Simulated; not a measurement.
The numbers below are computed, except where a source is named.
Effect of the nuclear size on the berkelium ion Bk2+, [Rn] 5f9. Code: a radial shooting solver on a logarithmic mesh with Libxc functionals. Model: Dirac Kohn-Sham, relativistic LDA (MacDonald-Vosko exchange, VWN5 correlation), spin-unpolarised, spherical densities, finite nucleus; open shells fill j = l - 1/2 first; Fermi nuclear charge, rms radius 5.82 fm. The rms radius is varied about that value; shifts are against it.

rms radius (fm)  total energy shift (eV)  density at nucleus (e/bohr^3)  1s1/2 shift (meV)  2s1/2 shift (meV)  5p1/2 shift (meV)  6s1/2 shift (meV)  6p1/2 shift (meV)  5f7/2 shift (meV)  7s1/2 (empty) shift (meV)
4.6639                              -212                      1.068e+07             -80300             -14300              -19.8              -50.1              -3.27               3.06                      -7.39
5.6292                             -35.5                       9.47e+06             -13400              -2390              -3.32              -8.35             -0.548              0.511                      -1.23
5.8153                                 0                      9.274e+06              0.000              0.000              0.000              0.000              0.000              0.000                      0.000
6.1351                              61.9                      8.961e+06              23400               4170               5.81               14.6              0.959             -0.892                       2.15
6.705                                175                      8.463e+06              66300              11800               16.5               41.2               2.72              -2.52                       6.09

Slopes of the eigenvalues against <r^2> in GHz/fm^2, as finite differences over the two radii next to the reference (eigenvalue slopes, not the field-shift constants of lines): 1s1/2 1500000, 2s1/2 266000, 5p1/2 371, 6s1/2 932, 6p1/2 61.2, 5f7/2 -57.0, 7s1/2 (empty) 138.

Time and hardware: 5 timed runs behind this took 0.23 to 0.24 s of wall time each (median 0.23 s), on one thread (processor not recorded).
